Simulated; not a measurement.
Values are calculated unless marked as measured or tabulated.
The gold ion Au20+, configuration [Kr] 4d10 4f12 5s1 (the NIST ground configuration). Code: a radial shooting solver on a logarithmic mesh with Libxc functionals. Model: scalar-relativistic Kohn-Sham, PBE, spin-polarised, spherical densities, finite nucleus; open shells are filled with parallel spins first (spin-orbit coupling, left out, can overturn this in heavy ions); Fermi nuclear charge, rms radius 5.4371 fm.

Radial electron density D(r) = 4 pi r^2 rho(r):

| r (bohr) | D(r) (e/bohr) | spin D(r) |
|---|---|---|
| 0.001598 | 20.31 | 0.0187 |
| 0.001816 | 24.18 | 0.0221 |
| 0.002081 | 28.95 | 0.0263 |
| 0.002365 | 34.10 | 0.0307 |
| 0.002709 | 40.30 | 0.0358 |
| 0.003079 | 46.83 | 0.0410 |
| 0.003528 | 54.43 | 0.0467 |
| 0.004009 | 62.13 | 0.0521 |
| 0.004557 | 70.19 | 0.0572 |
| 0.005221 | 78.87 | 0.0619 |
| 0.005934 | 86.85 | 0.0651 |
| 0.006798 | 94.66 | 0.0665 |
| 0.007726 | 100.9 | 0.0654 |
| 0.008852 | 106.0 | 0.0611 |
| 0.01006 | 108.8 | 0.0537 |
| 0.01143 | 109.5 | 0.0432 |
| 0.0131 | 108.1 | 0.0296 |
| 0.01489 | 105.1 | 0.0161 |
| 0.01706 | 101.2 | 0.00387 |
| 0.01939 | 98.02 | -0.00214 |
| 0.02221 | 96.86 | 0.00137 |
| 0.02525 | 99.17 | 0.0169 |
| 0.02869 | 105.5 | 0.0449 |
| 0.03287 | 116.2 | 0.0844 |
| 0.03736 | 128.2 | 0.122 |
| 0.0428 | 140.1 | 0.150 |
| 0.04865 | 146.9 | 0.151 |
| 0.05574 | 147.0 | 0.121 |
| 0.06335 | 140.2 | 0.0712 |
| 0.072 | 129.2 | 0.0300 |
| 0.08249 | 118.6 | 0.0408 |
| 0.09375 | 114.8 | 0.140 |
| 0.1074 | 119.5 | 0.351 |
| 0.1221 | 129.0 | 0.619 |
| 0.1399 | 136.5 | 0.925 |
| 0.159 | 133.8 | 1.23 |
| 0.1807 | 119.5 | 1.61 |
| 0.207 | 97.49 | 2.24 |
| 0.2352 | 80.20 | 3.13 |
| 0.2695 | 73.54 | 4.23 |
| 0.3063 | 77.75 | 5.05 |
| 0.3509 | 84.83 | 5.31 |
| 0.3989 | 85.08 | 4.89 |
| 0.4533 | 75.50 | 4.15 |
| 0.5194 | 57.52 | 3.50 |
| 0.5903 | 39.08 | 3.24 |
| 0.6763 | 22.93 | 3.13 |
| 0.7686 | 12.59 | 2.83 |
| 0.8806 | 6.065 | 2.15 |
| 1.001 | 2.762 | 1.35 |
| 1.138 | 1.101 | 0.671 |
| 1.303 | 0.3384 | 0.240 |
| 1.481 | 0.08673 | 0.0677 |
| 1.697 | 0.01471 | 0.0122 |
| 1.929 | 0.001930 | 0.00167 |
| 2.21 | 0.0001435 | 0.000128 |

D(r) has 4 maxima, at r = 0.0113, 0.0523, 0.144, 0.377 bohr, and minima at 0.0219, 0.0938, 0.270 bohr, inside which lie 1.89, 11.07, 30.15 electrons.

Cost: the calculation behind this needed 0.3 s of wall time on one thread (processor not recorded).
